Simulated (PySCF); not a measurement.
All values below come from TPSSh-D3(BJ)/def2-TZVP // TPSS-D3(BJ)/def2-SVP in PySCF 2.14.0. All species are isolated molecules in the gas phase. 

Reference species: [Cu(CO)(CH3)] (neutral, multiplicity 1).

```yaml
charge on the central atom (meta-Löwdin): 0.53 e
HOMO–LUMO gap: 3.35 eV
```

Changed species: [Cu(CNH)(H)] (L = CNH, X = H; the reference has L = CO, X = CH3).

**Question.** Give the shifts of the charge on the central atom (meta-Löwdin) and HOMO–LUMO gap.

**Answer.** the charge on the central atom (meta-Löwdin) decreases by 0.16 e, to 0.37 e; the HOMO–LUMO gap goes up by 0.60 eV, to 3.95 eV.
